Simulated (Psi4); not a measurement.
C4H5 (SMILES [C]1=CCC1), doublet (typed; the unrestricted solution is spin-contaminated), at a GFN2-xTB geometry.

The Psi4 input:
```
memory 2 GB

molecule {
0 2
C    -0.02205061   -0.68473402    0.84115130
C    -0.00826608    0.63490979    0.88350398
C     0.00201276   -0.84177276   -0.65304234
C     0.01874293    0.70825289   -0.63453241
H    -0.01290424    1.39550575    1.63691836
H    -0.88690102   -1.29361008   -1.08611356
H     0.89519009   -1.31321238   -1.05535354
H     0.92842902    1.14581919   -1.04347686
H    -0.86644785    1.16556213   -1.07445758
}

set {
  basis def2-svpd
  reference uhf
  freeze_core true
  mp2_type conv
  scf_type pk
  puream true
  d_convergence 1e-8
}

energy('mp2')
print_variables()
```

Task: What total energy does MP2/def2-SVPD in Psi4 give?

Result: -154.6622 Eh

Task: What nuclear repulsion energy does MP2/def2-SVPD give?

Result: 106.5764 Eh

Task: What MP2 correlation energy does MP2/def2-SVPD give?

Result: -0.5177 Eh

Task: What number of basis functions does MP2/def2-SVPD give?

Result: 120

Task: Give the SCF-reference <S^2> at the level MP2/def2-SVPD.

Result: 0.940

These values belong to the state on which the SCF converged, which isn't shown to be the lowest.
